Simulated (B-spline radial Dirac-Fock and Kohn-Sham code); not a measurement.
**Energy-loss ionisation edge O1 of Pb**

System: the Pb atom, 1s2 2s2 2p6 3s2 3p6 3d10 4s2 4p6 4d10 4f14 5s2 5p6 5d10 6s2 6p2. These are calculated numbers from an atomic code on a B-spline grid; the model is the first Born approximation with generalised oscillator strengths from a Dirac-Hartree-Slater potential (longitudinal and transverse terms; continuum final states only, so no white lines or fine structure). The edge is taken at 147.0 eV (tabulated value).

Generalised oscillator strength df/dE of the whole subshell in 10⁻³ per eV, against momentum transfer:

| q (1/a₀) | 1 eV above | 80 eV above | 150 eV above | 250 eV above |
| --- | --- | --- | --- | --- |
| 0.0400 | 0.540 | 0.517 | 0.457 | 0.365 |
| 0.0527 | 0.541 | 0.517 | 0.457 | 0.365 |
| 0.0695 | 0.543 | 0.517 | 0.457 | 0.365 |
| 0.0916 | 0.547 | 0.517 | 0.457 | 0.365 |
| 0.121 | 0.552 | 0.517 | 0.457 | 0.365 |
| 0.159 | 0.562 | 0.517 | 0.457 | 0.365 |
| 0.210 | 0.579 | 0.518 | 0.457 | 0.365 |
| 0.277 | 0.609 | 0.519 | 0.457 | 0.366 |
| 0.365 | 0.664 | 0.522 | 0.457 | 0.366 |
| 0.481 | 0.764 | 0.529 | 0.457 | 0.367 |
| 0.634 | 0.949 | 0.548 | 0.458 | 0.370 |
| 0.836 | 1.30 | 0.603 | 0.463 | 0.373 |
| 1.10 | 1.94 | 0.764 | 0.480 | 0.380 |
| 1.45 | 3.02 | 1.24 | 0.552 | 0.392 |
| 1.91 | 4.36 | 2.51 | 0.848 | 0.426 |
| 2.52 | 4.92 | 5.09 | 1.95 | 0.582 |
| 3.33 | 3.38 | 7.32 | 4.67 | 1.41 |
| 4.39 | 0.969 | 4.89 | 6.19 | 3.87 |
| 5.78 | 0.0511 | 0.882 | 2.40 | 3.88 |
| 7.62 | 0.00242 | 0.0216 | 0.165 | 0.634 |
| 10.0 | 0.00254 | 0.00328 | 0.00434 | 0.0106 |
| 13.2 | 0.00166 | 0.00617 | 0.00760 | 0.0101 |
| 17.5 | 3.66e-05 | 0.00101 | 0.00141 | 0.00216 |
| 23.0 | 2.04e-05 | 4.56e-05 | 5.55e-05 | 6.70e-05 |
| 30.3 | 1.22e-05 | 6.37e-05 | 8.44e-05 | 0.000115 |
| 40.0 | 5.13e-07 | 3.37e-06 | 4.61e-06 | 6.53e-06 |

As q goes to zero the values tend to the optical oscillator strength. At 250 eV above the edge the largest value on this grid is at q = 5.78 per a₀; a free electron at rest would take up the loss of 397 eV at q = 5.40 per a₀, where the Bethe ridge forms once the loss is well above the edge energy.
